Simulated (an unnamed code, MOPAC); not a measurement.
Zn2Cp2, neutral singlet in the gas phase. The geometry has D5h symmetry (within 0.05 Å) and had no frequency check at the DFT level, so a distortion to lower symmetry isn't ruled out.

Z-matrix (Å, degrees):
```
Zn
C 1 2.2890
H 2 1.0967 1 122.37
C 2 1.4318 3 126.00 1 90.21
H 4 1.0967 2 125.99 3 -0.02
C 4 1.4317 5 126.01 2 -179.61
H 6 1.0967 4 126.00 5 -0.03
C 6 1.4316 7 126.00 4 -179.65
H 8 1.0967 6 126.00 7 0.00
C 8 1.4317 9 125.99 6 -179.65
H 10 1.0967 8 126.00 9 0.03
Zn 1 2.3044 2 148.05 3 -0.14
C 12 2.2887 1 148.11 2 144.52
H 13 1.0967 12 122.37 1 -0.45
C 13 1.4318 14 126.00 12 -90.25
H 15 1.0967 13 125.99 14 0.04
C 15 1.4316 16 126.00 13 179.63
H 17 1.0967 15 126.00 16 0.03
C 17 1.4316 18 126.00 15 179.67
H 19 1.0967 17 126.00 18 -0.03
C 19 1.4318 20 125.99 17 179.64
H 21 1.0967 19 126.01 20 -0.04
```
Charge 0, multiplicity 1.

All levels are single points at this geometry (PBE-D3(BJ)/def2-SVP); Pople sets use spherical d functions. Orbital energies aren't observables, and empty levels follow the basis.

PBE-D3(BJ)/def2-SVPD in the unnamed code gives HOMO (eV) = -5.66.

Q: Estimate the HOMO (eV) from each of these levels: B3LYP-D3(BJ)/def2-SVPD in the unnamed code; PBE0-D3(BJ)/def2-SVPD in the unnamed code; AM1 in MOPAC; PM6 in MOPAC; PM7 in MOPAC.

A: 
```csv
level,HOMO (eV)
B3LYP-D3(BJ)/def2-SVPD in the unnamed code,-6.41
PBE0-D3(BJ)/def2-SVPD in the unnamed code,-6.64
AM1 in MOPAC,-9.06
PM6 in MOPAC,-8.83
PM7 in MOPAC,-8.70
```
